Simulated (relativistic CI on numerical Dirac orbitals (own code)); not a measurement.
## Radial parameters of Es59+

Method of calculation: Dirac-Coulomb-Breit CI, KLI orbitals optimised for each configuration, a model potential for QED, unscaled Slater integrals (own radial code, finite nucleus).

Slater integrals F^k, G^k are unscaled and averaged over j, outside the closed core [Ar] 3d10; ζ comes from projecting the Hamiltonian with its Breit term on Σ l·s of the shell.

- 4s2.4p6.4d4: F^2(4d,4d) = 358160, F^4(4d,4d) = 244060, ζ(4d) = 274530 cm⁻¹; <r>(4d) = 0.2774, <r^2>(4d) = 0.08818 (bohr units).
- 4s2.4p6.4d3.4f: F^2(4d,4d) = 357980, F^4(4d,4d) = 243930, ζ(4d) = 274280, F^2(4d,4f) = 362810, F^4(4d,4f) = 234760, G^1(4d,4f) = 347040, G^3(4d,4f) = 246750, G^5(4d,4f) = 183610, ζ(4f) = 59355 cm⁻¹; <r>(4d) = 0.2776, <r^2>(4d) = 0.08829, <r>(4f) = 0.2536, <r^2>(4f) = 0.07244 (bohr units).
- 4s2.4p5.4d5: ζ(4p) = 2.361e+06, F^2(4d,4d) = 358110, F^4(4d,4d) = 244020, F^2(4p,4d) = 357220, G^1(4p,4d) = 437970, G^3(4p,4d) = 281060, ζ(4d) = 273890 cm⁻¹; <r>(4p) = 0.2768, <r^2>(4p) = 0.08724, <r>(4d) = 0.2774, <r^2>(4d) = 0.0882 (bohr units).

**Question.** Give the Racah parameters of the d shell in 4s2.4p6.4d4.

**Answer.** B = F²/49 − 5F⁴/441 = 4542 cm⁻¹ and C = 35F⁴/441 = 19370 cm⁻¹.

Averages of the first 10 configurations, taken without configuration mixing, which lowers the lowest level and can move excited configurations by several eV; other configurations of the list can lie among them:

```json
{"Configuration": "4s2.4p6.4d4", "Parity": "even", "States": "210", "Average energy above the lowest level (eV)": "208.7"}
{"Configuration": "4s2.4p6.4d3.4f", "Parity": "odd", "States": "1680", "Average energy above the lowest level (eV)": "568.7"}
{"Configuration": "4s2.4p5.4d5", "Parity": "odd", "States": "1512", "Average energy above the lowest level (eV)": "679.5"}
{"Configuration": "4s.4p6.4d5", "Parity": "even", "States": "504", "Average energy above the lowest level (eV)": "1165.8"}
{"Configuration": "4s.4p6.4d4.4f", "Parity": "odd", "States": "5880", "Average energy above the lowest level (eV)": "1522.4"}
{"Configuration": "4s2.4p6.4d3.5s", "Parity": "even", "States": "240", "Average energy above the lowest level (eV)": "1296.1"}
{"Configuration": "4s2.4p6.4d3.5d", "Parity": "even", "States": "1200", "Average energy above the lowest level (eV)": "1728.8"}
{"Configuration": "4s2.4p6.4d3.5g", "Parity": "even", "States": "2160", "Average energy above the lowest level (eV)": "2008.6"}
{"Configuration": "4p6.4d6", "Parity": "even", "States": "210", "Average energy above the lowest level (eV)": "2130.0"}
{"Configuration": "4p5.4d7", "Parity": "odd", "States": "720", "Average energy above the lowest level (eV)": "2596.2"}
```

Cost: the run behind this took 1.5 s (wall time) on one thread of Intel Xeon Platinum 8375C (Ice Lake). The host was shared with other jobs, which can slow a run.
